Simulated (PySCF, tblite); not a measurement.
Isomers of C8H11FNP, one GFN2-xTB conformer each. Single-point energies are computed at PBE0/pcSseg-1 (PySCF, gas phase, no added dispersion term), electronic only.

Task: Rank them by PBE0/pcSseg-1 energy, lowest first (kJ/mol).
A. `[CH2:1]=[C:2]([CH3:3])[P@:4]1(=[N:5][CH3:6])[CH:7]=[CH:8][CH:9]=[C:10]1[F:11]` with C1–C2–P4–N5 21°
B. `CC(C)(C)c1cc(F)pcn1`

Result: B (0.0), A (251.4).

As drawn, the lower has an aromatic ring and a quaternary carbon, which the higher lacks; the higher has a C=C bond outside aromatic rings, which the lower lacks. GFN2-xTB itself gives, in the same order: 0.0, 197.1. Both levels put the same isomer lowest.

Task: Which frontier levels, dipoles and rotational constants go with these structures?

Result: 
```csv
SMILES,"HOMO (eV, PBE0/pcSseg-1)",LUMO (eV),dipole (D),"A, B, C (MHz)"
CC(C)(C)c1cc(F)pcn1,-7.27,-1.90,1.84,"1750, 645.7, 526.1"
C=C(C)[P@]1(=NC)C=CC=C1F,-6.13,-1.88,3.10,"1134, 907.0, 797.2"
```

Task: What happens when harmonic zero-point energies from GFN2-xTB frequencies are added?

Result: 
```
                  SMILES  ZPE (kJ/mol)  electronic (kJ/mol)  with ZPE (kJ/mol)
     CC(C)(C)c1cc(F)pcn1         453.8                  0.0                0.0
C=C(C)[P@]1(=NC)C=CC=C1F         440.0                251.4              237.6
```

The zero-point energies span 13.8 kJ/mol. The order is unchanged.

Time and hardware: of two of the runs behind this (PBE0/pcSseg-1 NMR shielding; inputs of 22 atoms), the shorter took 2.6 min of wall time and the longer 3.9 min, on one thread (processor not recorded).
